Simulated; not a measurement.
Program: an electronic-structure code. Geometries: PBE0-D4/def2-TZVP. ΔE: electronic, gas phase. CBS: MP2 limit from def2 TZ/QZ plus the TZ coupled-cluster correction, frozen cores. DFT in def2-TZVPP. B3LYP here is the variant with VWN-RPA as its local correlation; programs differ in this. One conformer a species, not always the lowest.

Consider the cleavage of the B–Si bond: `B[SiH](B)F` + `C=C([SiH3])S` → `BSC(=C)[SiH3]` + `B[SiH2]F`.

CCSD(T)/CBS gives -1.32 eV.

Problem. Another level gave -1.29 eV. Which?
A. PBE/def2-TZVPP
B. MP2/def2-TZVPP
C. B3LYP-D4/def2-TZVPP
D. SCS-MP2/def2-TZVPP

Solution. C. B3LYP-D4 -1.29, PBE -1.24, MP2/def2-TZVPP -1.42, SCS-MP2/def2-TZVPP -1.37 eV.

Largest T1 diagnostic among the species: 0.014.

In def2-TZVPP, CCSD(T) changes the Hartree–Fock value by −0.09 eV (the triples alone add −0.04 eV) and MP2 changes it by −0.19 eV. The D4 term adds −0.04 eV with B3LYP and −0.02 eV with PBE0; it sums over pairs of atoms, weighted by their polarisabilities, and B3LYP, whose exchange is more repulsive, gets the larger term.

CCSD(T)/CBS has its own doubt, a few kJ/mol and more with outer-core shells, so smaller differences from it don't rank the levels.

Wall-clock times of runs on species here (7 to 12 atoms): PBE0-D4/def2-TZVPP single point (4 runs), 1.1 to 19 s each on 2 to 4 threads; PBE0-D4/def2-TZVP vibrational analysis (3 runs), 31 s to 7 min each on 2 threads. They ran on various Arm Neoverse and Intel Xeon processors. The hosts were shared, and the program was a development build.
